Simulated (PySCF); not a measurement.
CF$_{3}$ (SMILES F[C-](F)F), charge -1, singlet, geometry from GFN2-xTB. Base run: CCSD(T)/cc-pVDZ in PySCF.

Input for PySCF:
```python
from pyscf import gto, scf, cc

mol = gto.Mole()
mol.atom = '''
    C     0.010183   -0.006571    0.532454
    F    -0.018076    1.277920   -0.102267
    F     1.110975   -0.622813   -0.147318
    F    -1.099689   -0.650726   -0.105384
'''
mol.basis = 'cc-pvdz'
mol.charge = -1
mol.spin = 0
mol.verbose = 4
mol.max_memory = 1800
mol.build()

mf = scf.RHF(mol)
mf.kernel()

mycc = cc.CCSD(mf, frozen=4)
mycc.kernel()
et = mycc.ccsd_t()
print('E(CCSD(T)) = %.10f' % (mycc.e_tot + et))
```

The base run was repeated with changes; each row names its change, and settings that it needs were set with it.

```json
[
 {"change": "base", "ΔE vs base (kcal/mol)": "0.000", "MP2 correlation (Eh)": "-0.68740", "CC correlation without the perturbative part (Eh)": "-0.70063", "basis functions": "56"},
 {"change": "method = mp2", "ΔE vs base (kcal/mol)": "16.88", "MP2 correlation (Eh)": "-0.68740", "CC correlation without the perturbative part (Eh)": "-", "basis functions": "56"},
 {"change": "method = cisd", "ΔE vs base (kcal/mol)": "58.78", "MP2 correlation (Eh)": "-", "CC correlation without the perturbative part (Eh)": "-", "basis functions": "56"},
 {"change": "method = ccsd", "ΔE vs base (kcal/mol)": "8.58", "MP2 correlation (Eh)": "-0.68740", "CC correlation without the perturbative part (Eh)": "-0.70063", "basis functions": "56"}
]
```
